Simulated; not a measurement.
Two isomers of C7H14O: A = `C[C@@H]1CCC[C@@H](O)C1`, B = `CCCC(=O)CCC`.

Isolated molecules relaxed with PBE0-D4/def2-TZVP; ΔE leaves out vibrations. CCSD(T)/CBS adds triple-zeta CCSD(T) − MP2 to the extrapolated MP2 energy (def2 sets, frozen cores). Functionals use def2-TZVPP. B3LYP here is the variant with VWN-RPA as its local correlation; programs differ in this. Each species was taken in one conformer, which may not be the lowest.

A:

```xyz
22

C    -1.241    0.098   -2.150
C    -0.318    0.269   -0.957
C     0.600   -0.935   -0.774
C     1.511   -0.778    0.434
C     0.708   -0.519    1.702
C    -0.220    0.680    1.550
O     0.503    1.902    1.524
C    -1.109    0.526    0.322
H    -0.675   -0.058   -3.073
H    -1.894   -0.769   -2.010
H    -1.878    0.975   -2.290
H     0.316    1.147   -1.154
H     1.191   -1.095   -1.682
H    -0.022   -1.831   -0.645
H     2.212    0.049    0.259
H     2.135   -1.668    0.561
H     1.369   -0.352    2.557
H     0.100   -1.403    1.929
H    -0.850    0.761    2.440
H     1.080    1.896    0.756
H    -1.792   -0.317    0.486
H    -1.727    1.423    0.215
```

B:

```xyz
22

C    -2.340    1.919   -1.430
C    -1.105    1.359   -0.746
C    -0.566    0.112   -1.448
C     0.655   -0.404   -0.727
O     1.757    0.017   -0.982
C     0.419   -1.452    0.336
C     1.584   -1.658    1.284
C     1.776   -0.491    2.239
H    -2.124    2.192   -2.466
H    -2.704    2.813   -0.918
H    -3.152    1.187   -1.443
H    -0.313    2.113   -0.721
H    -1.338    1.120    0.298
H    -0.280    0.362   -2.472
H    -1.345   -0.658   -1.479
H     0.184   -2.377   -0.209
H    -0.501   -1.201    0.878
H     1.421   -2.579    1.853
H     2.493   -1.803    0.695
H     2.614   -0.669    2.917
H     1.983    0.431    1.692
H     0.883   -0.331    2.851
```

Question: Which isomer does CCSD(T)/CBS put lower? Give the gap. (Estimate.)

Answer: the program gave: A, by 6.4 kcal/mol.

Question: Give E(B) − E(A) in kcal/mol with BLYP-D4, MP2/def2-TZVPP, B3LYP, LDA (SPW92), r2SCAN-D4, CCSD/def2-TZVPP, ωB97M-V. (An estimate is asked.)

Answer: the program gave: BLYP-D4 -1.8, MP2/def2-TZVPP 7.6, B3LYP -1.9, LDA (SPW92) 12.9, r2SCAN-D4 3.8, CCSD/def2-TZVPP 5.6, ωB97M-V 5.4. The order is the other way round with BLYP-D4, B3LYP.

Largest T1 diagnostic: 0.012.

The D4 term adds +3.1 kcal/mol with B3LYP and +1.6 kcal/mol with PBE0; it sums over pairs of atoms, weighted by their polarisabilities, and B3LYP, whose exchange is more repulsive, gets the larger term. From PBE to PBE0 (25 % exact exchange), in def2-TZVPP and without D4, E(B) − E(A) moves by +3.7 kcal/mol.

Wall times of runs on species here (22 atoms): BLYP-D4/def2-TZVPP single point (2 runs), 2.5 to 2.8 s each; PBE0-D4/def2-TZVPP single point (2 runs), 2.4 to 4.1 s each; r2SCAN-D4/def2-TZVPP single point (2 runs), 3.7 to 4.3 s each; wB97M-V/def2-TZVPP single point (2 runs), 5.5 to 6 s each; PBE0-D4/def2-TZVP relaxation (2 runs), 10 to 36 s each; CCSD(T)/def2-TZVPP single point (2 runs), 32 to 39 s each. They ran on one NVIDIA H100 GPU, with 2 threads of AMD EPYC 7R13. The hosts and some GPUs were shared, so the times are rough. The program was a development build.
